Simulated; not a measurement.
Calculated with an electronic-structure code (gas phase, PBE0-D4/def2-TZVP geometries, no zero-point term in ΔE). CBS: MP2 limit from def2 TZ/QZ plus the TZ coupled-cluster correction, frozen cores. This one scheme is used for every species. Functionals use def2-TZVPP. B3LYP here is the variant with VWN-RPA as its local correlation; programs differ in this. For Ga outer-core shells are correlated without core-valence functions, which leaves a few kJ/mol of doubt a bond. Scalar relativity is left out up to krypton. Each species was taken in one conformer, which may not be the lowest. Close contacts that the SMILES don't draw, and that count in the energies: Ga···Cl 2.78 Å in `Cl[SiH2][CH2][GaH2]`.

Consider the formal exchange of groups at a Ga–C bond: `Cl[SiH2][CH2][GaH2]` + `[CH3][AlH2]` → `[AlH2][CH2][GaH2]` + `C[SiH2]Cl`.

CCSD(T)/CBS gives -0.02 eV.

Problem. Another level gave -0.04 eV. Which?
A. B3LYP/def2-TZVPP
B. HF/def2-TZVPP
C. ωB97M-V/def2-TZVPP
D. PBE0/def2-TZVPP

Solution. D. PBE0 -0.04, HF/def2-TZVPP -0.15, ωB97M-V 0.01, B3LYP -0.10 eV.

Largest T1 diagnostic among the species: 0.012.

The D4 term adds +0.07 eV with B3LYP and +0.04 eV with PBE0; it sums over pairs of atoms, weighted by their polarisabilities, and B3LYP, whose exchange is more repulsive, gets the larger term. In def2-TZVPP, CCSD(T) changes the Hartree–Fock value by +0.13 eV (the triples alone add +0.02 eV) and MP2 changes it by +0.14 eV.

CCSD(T)/CBS has its own doubt, a few kJ/mol and more with outer-core shells, so smaller differences from it don't rank the levels.

Wall-clock times of runs on species here (7 to 10 atoms): PBE0-D4/def2-TZVPP single point (4 runs), 1.2 to 4 s each on 2 to 4 threads; wB97M-V/def2-TZVPP single point (4 runs), 3.9 to 14 s each on 2 to 4 threads; PBE0-D4/def2-TZVP relaxation (4 runs), 4.3 to 31 s each on 2 to 4 threads; PBE0-D4/def2-TZVP vibrational analysis (3 runs), 36 to 74 s each on 2 threads. They ran on Arm Neoverse V2 or Intel Xeon Platinum 8581C (where recorded). Some hosts were shared with other jobs. The program was a development build.
